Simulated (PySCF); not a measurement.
# Löwdin shares of the frontier orbitals

Compound: Cu(PH3)(CF3), CH3CuF3P (singlet state).
Structure used (PBE0-D3(BJ)/def2-SVP), in Å, numbered top down from 1:
```
atom  x, y, z in Å
Cu1    0.0205   -0.0315   -0.1653
P2     0.0104   -0.0509    2.0605
H3     1.0947    0.5345    2.7620
H4    -0.0397   -1.2871    2.7537
H5    -1.0489    0.6061    2.7369
C6     0.0223    0.0246   -2.1307
F7    -1.0604   -0.5621   -2.7083
F8     1.0925   -0.5917   -2.6993
F9     0.0412    1.2886   -2.6350
```

The calculation used PySCF 2.14.0, density-fitted response routines, TDDFT CAM-B3LYP/def2-SVPD, vertical, gas phase, core orbitals frozen in the response.

Kohn–Sham orbitals with the atoms that hold most of them (Löwdin shares over 4%, at most four atoms; ? is withheld):

```
orbital  ε (eV)                            atoms
 HOMO-3  -10.13                          Cu1 99%
 HOMO-2  -10.13                          Cu1 99%
 HOMO-1  -10.03           Cu1 62%, P2 14%, C6 7%
   HOMO   -8.14                                ?
   LUMO   -0.28    P2 38%, Cu1 36%, H4 9%, H3 8%
 LUMO+1   -0.27   P2 39%, Cu1 36%, H5 10%, H3 5%
 LUMO+2   -0.02  Cu1 44%, P2 19%, H4 11%, H3 11%
```

Task: Which atoms hold the HOMO, and with what shares?

Result: Cu1 (bonded to C and P) 34%; C6 (bonded to Cu and 3 F) 31%; F9 (bonded to C) 11%; F8 (bonded to C) 11%. By element: copper 34%, carbon 31%, fluorine 22% or more.

Within 0.005 eV of a neighbour in this list lie HOMO-3/HOMO-2.

Task: The HOMO–LUMO gap is 7.86 eV. Where does the response calculation put the lowest singlet, and from which orbitals?

Result: S1 is at 4.74 eV (f = 0.048), 3.12 eV below the gap, made of HOMO→LUMO/LUMO+1 (≥90%). S1/S2 lie within about 0.01 eV of each other. Without the coupling terms of the response equations the lowest excitation would equal the gap.

For S1 the Löwdin share of copper is 34% in HOMO and 36% in LUMO.

Next come S2 at 4.75 eV (f 0.048), HOMO→LUMO/LUMO+1 (≥90%); S3 at 5.50 eV (f 0.0062), HOMO→LUMO+2 (76%); S4 at 5.61 eV (f 0.0000), HOMO-3/HOMO-2→LUMO/LUMO+1 (≥88%); S5 at 5.62 eV (f 0.0000), HOMO-3/HOMO-2→LUMO/LUMO+1 (≥88%).

Orbitals of the list HOMO-3 to LUMO+2 that lie within 0.01 eV of each other are written together with a slash and their weights summed (≥ marks a lower bound); for degenerate orbitals outside that list single weights are arbitrary.

Time and hardware: the TDDFT CAM-B3LYP/def2-SVPD run behind this (9 atoms in its input) took 48 s on one thread of Intel Xeon Platinum 8259CL, with a peak memory of 0.8 GiB. The host was shared, so the time is rough.
